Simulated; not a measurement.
Problem. Neutral roentgenium, [Rn] 5f14 6d10 7s1. All-electron calculation, non-relativistic Kohn-Sham, r2SCAN, spin-polarised, spherical densities, point nucleus; meta-GGA in the generalised Kohn-Sham scheme. Program: a radial shooting solver on a logarithmic mesh with Libxc functionals. Every spin shell is full or empty, so the densities are truly spherical. Functionals are evaluated on that one density, not self-consistently. Rank these exchange functionals by their error against the exact value of the orbitals, and give that value: LDA, PBE, PBEsol, revPBE, RPBE, PW86, SOGGA, B86b, G96, APBE, SCAN, r2SCAN, MS2, MVS.

Solution. Exact: -586.990 hartree. From best to worst, with 100 (|E| - |E exact|)/|E exact| (equal figures are ties): MVS +0.01, SCAN -0.06, B86b -0.06, APBE +0.15, r2SCAN -0.27, RPBE -0.27, revPBE -0.30, PBE -0.36, G96 +0.44, PW86 -0.52, MS2 -0.71, PBEsol -1.60, SOGGA -1.61, LDA -3.31.

The calculation behind this took 0.43 s (wall time) on one thread (processor not recorded).
